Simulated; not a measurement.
`[BH2][Al]([CH3])[CH2]C` + `OB(O)S` → `COB(O)S` + `[BH2][Al]([CH3])[CH3]`  (substitution at a C–C bond)

Program: an electronic-structure code. Geometries: PBE0-D4/def2-TZVP. ΔE: electronic, gas phase. CCSD(T)/CBS is the MP2 limit (def2-TZVPP, def2-QZVPP) plus CCSD(T) − MP2 in def2-TZVPP, frozen cores. This one scheme is used for every species. Functionals use def2-TZVPP. One conformer a species, not always the lowest.

```
                 species  PBE energy (Eh)
`[BH2][Al]([CH3])[CH2]C`       -387.26654
                `OB(O)S`       -575.15254
               `COB(O)S`       -614.40667
 `[BH2][Al]([CH3])[CH3]`       -348.00221
```

(1) Work out ΔE.

Largest T1 diagnostic among the species: 0.012.

## Answers

(1) ΔE = (-614.40667) + (-348.00221) − (-387.26654) − (-575.15254) = 0.01020 Eh = +26.8 kJ/mol. CCSD(T)/CBS gives +28.9 kJ/mol.

In def2-TZVPP, CCSD(T) changes the Hartree–Fock value by +6.1 kJ/mol (the triples alone add −0.1 kJ/mol) and MP2 changes it by +9.5 kJ/mol.

Wall times of runs on species here: CCSD(T)/def2-TZVPP single point (4 runs), 12 s to 16 min each. They ran on 2 to 4 threads of various AMD EPYC and Arm Neoverse processors (where recorded), plus one NVIDIA H100 GPU for one of the runs. Some shared hosts and GPUs; development build.
